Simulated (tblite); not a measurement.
Species: C3H10B2NO (doublet state).
Numbering: `[BH2:1][CH2:2][CH2:3][NH:4][B:5][O:6][CH3:7]` (hydrogens: H8, H9 on B1; H10, H11 on C2; H12, H13 on C3; H14 on N4; H15, H16, H17 on C7)

Computed with GFN2-xTB (tblite), gas phase: L-BFGS steps from a force-field or distance-geometry start until the largest atomic force falls under 0.01 eV/Å.

Step 1: E = -568.3838 eV
```
atom  x, y, z in Å  |  force x, y, z in eV/Å
B1     -2.9667    0.8832   -0.2916   -0.152   0.043  -0.034
C2     -2.0378   -0.2414    0.3116   -0.251   0.063   0.060
C3     -0.5936    0.2662    0.4844   -0.216  -0.289   0.097
N4      0.2944   -0.7733    1.0355    1.475   0.920  -0.935
B5      1.6535   -0.2789    1.2984   -0.204  -1.006  -0.149
O6      2.7917   -0.8351    0.6288   -0.801   0.780   0.100
C7      3.0482   -0.1584   -0.5900   -0.054  -0.113   0.111
H8     -2.7367    1.3476   -1.3459    0.015  -0.045   0.130
H9     -3.9009    1.2543    0.3197    0.121  -0.024  -0.159
H10    -2.0362   -1.1151   -0.3638    0.100   0.222   0.276
H11    -2.4191   -0.5628    1.2882    0.271  -0.150  -0.186
H12    -0.6064    1.1413    1.1553    0.173  -0.346  -0.150
H13    -0.1986    0.5833   -0.5008   -0.254   0.106   0.225
H14     0.3289   -1.5535    0.3660   -0.251   0.088   0.393
H15     2.1844   -0.2588   -1.2765    0.287   0.190   0.185
H16     3.2636    0.9110   -0.3953   -0.185  -0.328  -0.173
H17     3.9242   -0.5977   -1.0753   -0.073  -0.111   0.209
```

Step 2: E = -568.5170 eV
```
atom  x, y, z in Å  |  force x, y, z in eV/Å
B1     -2.9718    0.8849   -0.2928   -0.026  -0.017  -0.028
C2     -2.0470   -0.2399    0.3149    0.219   0.071  -0.066
C3     -0.6023    0.2587    0.4872    0.077  -0.078  -0.037
N4      0.3452   -0.7463    1.0069   -0.576   0.393  -1.026
B5      1.6464   -0.3127    1.2921    0.503   0.126   0.608
O6      2.7642   -0.8095    0.6335    0.332   0.129  -0.134
C7      3.0479   -0.1619   -0.5876   -0.140  -0.075   0.101
H8     -2.7363    1.3460   -1.3417    0.041  -0.002   0.008
H9     -3.8966    1.2533    0.3145   -0.091   0.055  -0.032
H10    -2.0329   -1.1081   -0.3550    0.036   0.032   0.094
H11    -2.4099   -0.5670    1.2810    0.013  -0.226   0.206
H12    -0.6009    1.1299    1.1501    0.103  -0.143   0.044
H13    -0.2061    0.5867   -0.4939   -0.332   0.094   0.150
H14     0.3208   -1.5492    0.3797   -0.170  -0.214   0.071
H15     2.1936   -0.2528   -1.2703    0.043   0.117  -0.053
H16     3.2577    0.9003   -0.4008   -0.069  -0.043  -0.121
H17     3.9212   -0.6006   -1.0687    0.037  -0.218   0.217
```

Step 3: E = -568.5496 eV
```
atom  x, y, z in Å  |  force x, y, z in eV/Å
B1     -2.9729    0.8851   -0.2935    0.006  -0.049   0.006
C2     -2.0455   -0.2389    0.3150    0.092   0.046   0.023
C3     -0.6031    0.2574    0.4869    0.020   0.048  -0.134
N4      0.3451   -0.7382    0.9889   -0.211   0.359  -0.615
B5      1.6525   -0.3161    1.2994    0.204   0.035   0.535
O6      2.7645   -0.8041    0.6328    0.364   0.057  -0.006
C7      3.0465   -0.1634   -0.5864   -0.067  -0.041   0.008
H8     -2.7357    1.3458   -1.3409    0.043   0.007  -0.014
H9     -3.8972    1.2539    0.3133   -0.102   0.056  -0.025
H10    -2.0320   -1.1067   -0.3526    0.035  -0.005   0.046
H11    -2.4082   -0.5705    1.2823    0.025  -0.186   0.150
H12    -0.5987    1.1261    1.1498    0.092  -0.089   0.097
H13    -0.2116    0.5885   -0.4910   -0.320   0.167   0.012
H14     0.3172   -1.5510    0.3830   -0.151  -0.290  -0.076
H15     2.1954   -0.2504   -1.2702   -0.020   0.085  -0.095
H16     3.2558    0.8982   -0.4032   -0.041   0.006  -0.113
H17     3.9209   -0.6038   -1.0647    0.030  -0.208   0.202
```

**Question.** Estimate the geometry and energy of step 4. (The exact step hangs on the optimiser's Hessian estimate; all steps are aligned on step 3, rigid shifts and turns removed.)

**Answer.** E = -568.6023 eV, largest force 0.616 eV/Å
```
atom  x, y, z in Å  |  force x, y, z in eV/Å
B1     -2.9753    0.8838   -0.2943    0.019  -0.068   0.076
C2     -2.0439   -0.2359    0.3184   -0.142  -0.084   0.135
C3     -0.6072    0.2578    0.4812   -0.114   0.349  -0.173
N4      0.3539   -0.7093    0.9384    0.395  -0.282   0.005
B5      1.6646   -0.3289    1.3262   -0.153  -0.169   0.191
O6      2.7710   -0.7887    0.6347    0.289  -0.022   0.387
C7      3.0434   -0.1676   -0.5854    0.046   0.048  -0.125
H8     -2.7332    1.3454   -1.3395    0.044   0.003  -0.027
H9     -3.9007    1.2564    0.3095   -0.094   0.040  -0.028
H10    -2.0285   -1.1036   -0.3459    0.023  -0.055  -0.041
H11    -2.4024   -0.5826    1.2867    0.033  -0.081   0.064
H12    -0.5911    1.1152    1.1519    0.044   0.071   0.195
H13    -0.2323    0.5985   -0.4862   -0.265   0.381  -0.405
H14     0.3049   -1.5628    0.3874   -0.058  -0.044  -0.114
H15     2.1988   -0.2428   -1.2722   -0.144  -0.024  -0.154
H16     3.2506    0.8932   -0.4118    0.042   0.113  -0.103
H17     3.9205   -0.6160   -1.0502    0.035  -0.177   0.116
```

The energy changes by -0.0527 eV. The first-order estimate −F·Δx gives -0.0874 eV and the mean of the old and new forces, exact on a quadratic surface, -0.0523 eV. The step makes an angle of 31° with the force vector and moves no atom by more than 0.059 Å.

What follows is the cost of the whole relaxation. Hardware: Arm Neoverse V2, one thread, on a shared host. Cost: 1.0 s wall.
